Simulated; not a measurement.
Input (PBE0/STO-3G):

Input:
```yaml
crystal:
  periodic: [false, false, false]
  atoms:
    - {symbol: C, position_ang: [1.24889928, 0.11989250, 0.43704499]}
    - {symbol: C, position_ang: [0.09848013, 0.00945395, 0.03446254]}
    - {symbol: C, position_ang: [-1.16217014, -0.11156663, -0.40669463]}
    - {symbol: H, position_ang: [2.25840526, 0.21680359, 0.79031569]}
    - {symbol: H, position_ang: [-1.65635077, 0.71686991, -0.91200534]}
    - {symbol: H, position_ang: [-1.71331014, -1.04035242, -0.26718776]}
basis:
  gaussian:
    orbitals: STO-3G
hamiltonian:
  xc: {name: PBE0}
total_charge: 1
```

End of the output:

```
WARN dft: RAYON_NUM_THREADS=1 ignored (pool sized by the plan → 1); use --threads N
Functional definition: PBE0
integrals: 0.01 GiB planned
240 factors; integrals over basis functions are off by at most 4.3e-5 eV
mean field: 0.06 GiB planned
mean field evaluation 1: about -3105.3320 eV, gradient 1.6e1 eV
mean field evaluation 2: about -3104.8513 eV, gradient 2.1e1 eV
mean field evaluation 4: about -3106.0829 eV, gradient 2.0e0 eV
mean field evaluation 8: about -3106.0106 eV, gradient 2.8e-2 eV
mean field -3106.01058060 eV, -114.1437835075 hartree, gradient 4.5e-5 eV, S^2 0.000000; 0 other end points of the search recorded, 0 dependent functions left out
reference -3106.01059527 eV, -114.1437840464 hartree; 10, 10 occupied and 8, 8 virtual orbitals, 240 factors
Total energy: -3106.01059527 eV, -114.1437840464 hartree
```
